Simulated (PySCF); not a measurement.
From one molecule to another.

First species: C4H8O2.
SMILES: `C1CO[C@@H]1CO`

Second species: 2-chlorobenzylamine, C7H8ClN.
SMILES with atom numbers: `[NH2:1][CH2:2][c:3]1[cH:4][cH:5][cH:6][cH:7][c:8]1[Cl:9]` (hydrogens: H10, H11 on N1; H12, H13 on C2; H14 on C4; H15 on C5; H16 on C6; H17 on C7)

Geometry (GFN2-xTB, Å), atoms numbered from 1 in this order:
```
atom  x, y, z in Å
N1     2.315    0.399    1.194
C2     1.827    0.617   -0.160
C3     0.394    0.183   -0.357
C4     0.098   -1.031   -0.968
C5    -1.206   -1.477   -1.091
C6    -2.247   -0.710   -0.599
C7    -1.981    0.502    0.014
C8    -0.671    0.934    0.134
Cl9   -0.375    2.456    0.917
H10    1.787    0.966    1.849
H11    2.193   -0.574    1.456
H12    2.476    0.059   -0.840
H13    1.932    1.683   -0.381
H14    0.910   -1.630   -1.352
H15   -1.408   -2.423   -1.571
H16   -3.267   -1.051   -0.690
H17   -2.783    1.110    0.403
```

Levels: PBE0/pcSseg-1 for dipole moment, HOMO energy, LUMO energy and HOMO–LUMO gap; GFN2-xTB for rotational constant A and rotational constant C. Geometries: GFN2-xTB. Each species is one conformer at its optimised geometry, gas phase, non-relativistic unless stated; the electronic structure was computed with PySCF and density fitting.

Dipoles, sizes and rotational constants follow the conformer. The torsions of the flexible species, by atom-mapped SMILES:
- `[OH:1][CH2:2][C@@H:3]1[CH2:4][CH2:5][O:6]1`: O1–C2–C3–C4 53°, H–O1–C2–C3 49°
- `[NH2:1][CH2:2][c:3]1[cH:4][cH:5][cH:6][cH:7][c:8]1[Cl:9]`: N1–C2–C3–C4 -101°, H–N1–C2–C3 -64°, H–N1–C2–C3 55°

Values for the first species:

- Dipole moment: 1.83 D
- HOMO energy: -7.37 eV
- LUMO energy: 1.47 eV
- HOMO–LUMO gap: 8.84 eV
- Rotational constant A: 6.620 GHz
- Rotational constant C: 2.775 GHz

(1) Estimate the same properties for the second species, and the change in each.

## Answers

(1) 
| property | first | second | second less first |
| --- | --- | --- | --- |
| dipole moment | 1.83 D | 2.31 D | +0.48 D |
| HOMO energy | -7.37 eV | -6.77 eV | +0.60 eV |
| LUMO energy | 1.47 eV | -0.58 eV | -2.05 eV |
| HOMO–LUMO gap | 8.84 eV | 6.19 eV | -2.65 eV |
| rotational constant A | 6.620 GHz | 1.908 GHz | -4.712 GHz |
| rotational constant C | 2.775 GHz | 0.831 GHz | -1.944 GHz |

On the first: A dipole of 1.83 D is allowed in C1, and pure rotational transitions are dipole-allowed. In atomic units the dipole is 0.72 e·bohr (1 au = 2.5417 D).

On the second: In atomic units the dipole is 0.91 e·bohr (1 au = 2.5417 D).

Run times: of two timed runs behind this (PBE0/pcSseg-1 NMR shielding; inputs of 14 to 17 atoms), the shorter took 14 s of wall time and the longer 26 s, on one thread of Arm Neoverse V1 (where recorded). Some hosts were shared with other jobs.
